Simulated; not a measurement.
Species: CH2N, charge 0, multiplicity 2. It need not be the lowest isomer of its formula. SMILES: [CH][NH]

Atoms: C1, N2, H3, H4. Bonds: C1-N2, C1-H3, N2-H4.

Optimised bond lengths (Å) and angles (degrees) at several levels: HF/def2-TZVP with the program; SVWN5/def2-TZVP with the program; PBE/def2-TZVP with the program; r2SCAN/def2-TZVP with the program; PBE0/def2-TZVP with the program; wB97X-V/def2-TZVP with the program; MP2/def2-TZVP with the program.

| coordinate | HF/def2-TZVP | SVWN5/def2-TZVP | PBE/def2-TZVP | r2SCAN/def2-TZVP | PBE0/def2-TZVP | wB97X-V/def2-TZVP | MP2/def2-TZVP |
|---|---|---|---|---|---|---|---|
| C1-N2 | [?] | 1.226 | 1.237 | 1.231 | 1.226 | 1.228 | 1.210 |
| C1-H3 | [?] | 1.110 | 1.106 | 1.098 | 1.097 | 1.098 | 1.098 |
| N2-H4 | [?] | 1.032 | 1.030 | 1.022 | 1.020 | 1.021 | 1.016 |
| N2-C1-H3 | [?] | 124.4 | 124.2 | 124.9 | 125.4 | 125.4 | 124.5 |
| C1-N2-H4 | [?] | 120.5 | 118.9 | 118.1 | 118.7 | 118.7 | 123.3 |

### Question
Some entries are withheld; supply them.

### Answer

- C1-N2, HF/def2-TZVP: 1.223
- C1-H3, HF/def2-TZVP: 1.082
- N2-H4, HF/def2-TZVP: 1.006
- N2-C1-H3, HF/def2-TZVP: 127.7
- C1-N2-H4, HF/def2-TZVP: 115.4
